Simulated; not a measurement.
The gradient vanishes at this geometry of [TeCl3]+ (point group C3v).

```xyz
4

Te     0.1358     0.6668     0.4104
Cl     1.9439    -0.4137    -0.4838
Cl    -0.8732    -1.0676     1.5105
Cl    -1.2064     0.8146    -1.4371
```
Charge +1, spin multiplicity 1.

A frequency calculation with PBE/def2-TZVP with def2 ECPs, restricted as run follows. What does it show?

Minimum. Modes (cm⁻¹): 124, 124, 152, 389, 389, 398.
